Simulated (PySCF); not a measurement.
PySCF input (M06-2X/def2-TZVPD):

```python
from pyscf import gto, scf, dft

mol = gto.M(
    atom='''
    Ge   -0.10821585    0.27256027   -0.13785400
    O    -1.22851902   -0.99397578   -0.04157921
    F     1.47678438   -0.08556918    0.52710684
    ''',
    basis='def2-tzvpd',
    charge=0,
    spin=1,
    verbose=4,
)

mf = dft.UKS(mol, xc='m062x').density_fit(auxbasis='def2-universal-jkfit')
mf.grids.level = 4
mf.conv_tol = 1e-9
mf.max_cycle = 100
mf.max_memory = 1500
mf.kernel()
if not mf.converged:
    mf = mf.newton()
    mf.kernel(mf.make_rdm1())
for _ in range(2):
    mo, _, stable, _ = mf.stability(return_status=True)
    if stable:
        break
    mf.kernel(mf.make_rdm1(mo, mf.mo_occ))
mf.analyze()
```

End of the output:

```
Extra cycle  E= -2252.07727623632  delta_E= -8.19e-12  |g|= 4.15e-06  |ddm|= 4.69e-06
converged SCF energy = -2252.07727623632  <S^2> = 0.77150984  2S+1 = 2.0213954
uhf_internal: lowest eigs of H = [0.08686528 0.08764813 0.23611049]
<class 'pyscf.df.df_jk.DFUKS'> wavefunction is stable in the internal stability analysis
**** SCF Summaries ****
Total Energy =                       -2252.077276236315356
Nuclear Repulsion Energy =             179.882443076909681
One-electron Energy =                -3495.642802187308007
Two-electron Energy =                 1063.683082874083084
Two-electron Coulomb Energy =         1161.760937353924874
DFT Exchange-Correlation Energy =      -98.077854479841847
HOMO-LUMO gap [eV] =                     5.912521208041899
**** MO energy ****
                             alpha | beta                alpha | beta
MO #1   energy= -401.099788410951  | -401.098740243358  occ= 1 | 1
MO #2   energy= -50.606237440499   | -50.6050005914872  occ= 1 | 1
MO #3   energy= -45.1310039438025  | -45.1305744454433  occ= 1 | 1
MO #4   energy= -45.129460235216   | -45.1283443906976  occ= 1 | 1
MO #5   energy= -45.1282612355994  | -45.1268643563811  occ= 1 | 1
MO #6   energy= -25.250390976909   | -25.2474980042566  occ= 1 | 1
MO #7   energy= -19.6549573077535  | -19.6451425786556  occ= 1 | 1
MO #8   energy= -6.57522659293791  | -6.57263592317423  occ= 1 | 1
MO #9   energy= -4.74138833708182  | -4.74017661459968  occ= 1 | 1
MO #10  energy= -4.73615790863195  | -4.73413652611242  occ= 1 | 1
MO #11  energy= -4.73320902886614  | -4.7308067695643   occ= 1 | 1
MO #12  energy= -1.48411463231577  | -1.48213463892091  occ= 1 | 1
MO #13  energy= -1.47912143811843  | -1.47629912678668  occ= 1 | 1
MO #14  energy= -1.4762997125622   | -1.47545648472719  occ= 1 | 1
MO #15  energy= -1.47458758996054  | -1.47342117695805  occ= 1 | 1
MO #16  energy= -1.47192954422895  | -1.46906443245197  occ= 1 | 1
MO #17  energy= -1.31882049181259  | -1.30988828998652  occ= 1 | 1
MO #18  energy= -1.07308036958096  | -1.0337393516571   occ= 1 | 1
MO #19  energy= -0.636099819674463 | -0.610664917714921 occ= 1 | 1
MO #20  energy= -0.540729818723168 | -0.533806801276356 occ= 1 | 1
MO #21  energy= -0.536476777203181 | -0.531588726859256 occ= 1 | 1
MO #22  energy= -0.518250664751757 | -0.457608826554669 occ= 1 | 1
MO #23  energy= -0.42104222470978  | -0.392240889874104 occ= 1 | 1
MO #24  energy= -0.415213721805005 | -0.378167309256443 occ= 1 | 1
MO #25  energy= -0.372134967344399 | -0.154853818795175 occ= 1 | 0
MO #26  energy= -0.0631624136066193 | -0.0503566545767669 occ= 0 | 0
MO #27  energy= 0.0173205720051239 | 0.0200059898306547 occ= 0 | 0
MO #28  energy= 0.0326907874604275 | 0.0229182935674724 occ= 0 | 0
MO #29  energy= 0.0434479879069529 | 0.0378225219544914 occ= 0 | 0
MO #30  energy= 0.0838504963165695 | 0.0834457417713297 occ= 0 | 0
MO #31  energy= 0.0861906419349953 | 0.0855991239815107 occ= 0 | 0
MO #32  energy= 0.0876312164649459 | 0.0875270607543039 occ= 0 | 0
MO #33  energy= 0.107768395616781  | 0.0999034684647702 occ= 0 | 0
MO #34  energy= 0.109748049592918  | 0.109932098627226  occ= 0 | 0
MO #35  energy= 0.118452003682471  | 0.114036411821081  occ= 0 | 0
MO #36  energy= 0.138490657220043  | 0.138190358767469  occ= 0 | 0
MO #37  energy= 0.153365898557535  | 0.155290065410019  occ= 0 | 0
MO #38  energy= 0.168839203867703  | 0.163969401183506  occ= 0 | 0
MO #39  energy= 0.175214828764462  | 0.17035332219162   occ= 0 | 0
MO #40  energy= 0.185298958871619  | 0.186388965899081  occ= 0 | 0
MO #41  energy= 0.259295237810562  | 0.264961776613485  occ= 0 | 0
MO #42  energy= 0.312748867727529  | 0.313537996352556  occ= 0 | 0
MO #43  energy= 0.321216748172027  | 0.32345906154754   occ= 0 | 0
MO #44  energy= 0.341825075828933  | 0.340552135371493  occ= 0 | 0
MO #45  energy= 0.371200023813178  | 0.36898436213953   occ= 0 | 0
MO #46  energy= 0.400241826190071  | 0.395187817504593  occ= 0 | 0
MO #47  energy= 0.413426529407043  | 0.399137779934279  occ= 0 | 0
MO #48  energy= 0.414331891704096  | 0.410783407783944  occ= 0 | 0
MO #49  energy= 0.425678523407302  | 0.41434462034994   occ= 0 | 0
MO #50  energy= 0.448371562640767  | 0.445638282737594  occ= 0 | 0
MO #51  energy= 0.45478786015866   | 0.450663894630224  occ= 0 | 0
MO #52  energy= 0.505195312403702  | 0.499693484657619  occ= 0 | 0
MO #53  energy= 0.523309418941114  | 0.514058645813347  occ= 0 | 0
MO #54  energy= 0.551367753058135  | 0.543517143637901  occ= 0 | 0
MO #55  energy= 0.561122954363065  | 0.553040513730992  occ= 0 | 0
MO #56  energy= 0.572988424229262  | 0.57047707425622   occ= 0 | 0
MO #57  energy= 0.605232316607465  | 0.601325209112169  occ= 0 | 0
MO #58  energy= 0.635215914059189  | 0.625756891956444  occ= 0 | 0
MO #59  energy= 0.656231374354716  | 0.654106380670648  occ= 0 | 0
MO #60  energy= 0.709613279259671  | 0.709659827596079  occ= 0 | 0
MO #61  energy= 0.767526492092668  | 0.759096316204636  occ= 0 | 0
MO #62  energy= 0.767769620443569  | 0.763518111245675  occ= 0 | 0
MO #63  energy= 0.824565722572706  | 0.828403789505346  occ= 0 | 0
MO #64  energy= 0.842420497693977  | 0.839666141490891  occ= 0 | 0
MO #65  energy= 0.869705166615491  | 0.873709328059303  occ= 0 | 0
MO #66  energy= 0.932566947958115  | 0.922973199209749  occ= 0 | 0
MO #67  energy= 1.00636637625842   | 1.00112668627674   occ= 0 | 0
MO #68  energy= 1.02566941190396   | 1.02042817547716   occ= 0 | 0
MO #69  energy= 1.0377335607854    | 1.03060552987635   occ= 0 | 0
MO #70  energy= 1.03996498488579   | 1.03783858536207   occ= 0 | 0
MO #71  energy= 1.08149113879269   | 1.08119280180462   occ= 0 | 0
MO #72  energy= 1.10568349121245   | 1.10271038255091   occ= 0 | 0
MO #73  energy= 1.13067909635458   | 1.13153399658077   occ= 0 | 0
MO #74  energy= 1.16003284740335   | 1.16066091894355   occ= 0 | 0
MO #75  energy= 1.18087373539982   | 1.18540980594891   occ= 0 | 0
MO #76  energy= 1.23756133653492   | 1.23287638581763   occ= 0 | 0
MO #77  energy= 1.24187829504047   | 1.24501679957676   occ= 0 | 0
MO #78  energy= 1.31464554987956   | 1.31662539432522   occ= 0 | 0
MO #79  energy= 1.3298168160588    | 1.32232943293141   occ= 0 | 0
MO #80  energy= 1.36556550258649   | 1.36303272513054   occ= 0 | 0
MO #81  energy= 1.54463695777255   | 1.55339917314907   occ= 0 | 0
MO #82  energy= 1.7988067769016    | 1.81046189090757   occ= 0 | 0
MO #83  energy= 1.83301978546625   | 1.84371912418812   occ= 0 | 0
MO #84  energy= 2.04298094376358   | 2.05248472979199   occ= 0 | 0
MO #85  energy= 2.07391231004611   | 2.08372137392024   occ= 0 | 0
MO #86  energy= 2.1855370450123    | 2.20055661964007   occ= 0 | 0
MO #87  energy= 2.29867172455416   | 2.29938545711446   occ= 0 | 0
MO #88  energy= 2.31688368032295   | 2.3178803473803    occ= 0 | 0
MO #89  energy= 2.42740371904474   | 2.43048201388974   occ= 0 | 0
MO #90  energy= 2.47436227818765   | 2.47840811757573   occ= 0 | 0
MO #91  energy= 2.56183908114744   | 2.5591728726665    occ= 0 | 0
MO #92  energy= 2.71224519744516   | 2.70257087561254   occ= 0 | 0
MO #93  energy= 2.71241935461225   | 2.71085400062357   occ= 0 | 0
MO #94  energy= 2.75018633986217   | 2.75353959667774   occ= 0 | 0
MO #95  energy= 2.79747999538425   | 2.79704846364543   occ= 0 | 0
MO #96  energy= 2.85671647449417   | 2.86753229033187   occ= 0 | 0
MO #97  energy= 2.87061262367197   | 2.88617225779431   occ= 0 | 0
MO #98  energy= 2.95041601437239   | 2.96884008744976   occ= 0 | 0
MO #99  energy= 3.04771022210058   | 3.08211404086926   occ= 0 | 0
MO #100 energy= 3.42834931048804   | 3.43065104363216   occ= 0 | 0
MO #101 energy= 3.46995896513805   | 3.47669292041883   occ= 0 | 0
MO #102 energy= 3.62916126319363   | 3.65073453762136   occ= 0 | 0
MO #103 energy= 3.81073869569546   | 3.81976081518231   occ= 0 | 0
MO #104 energy= 3.88455739989585   | 3.88810604537547   occ= 0 | 0
[...]
```
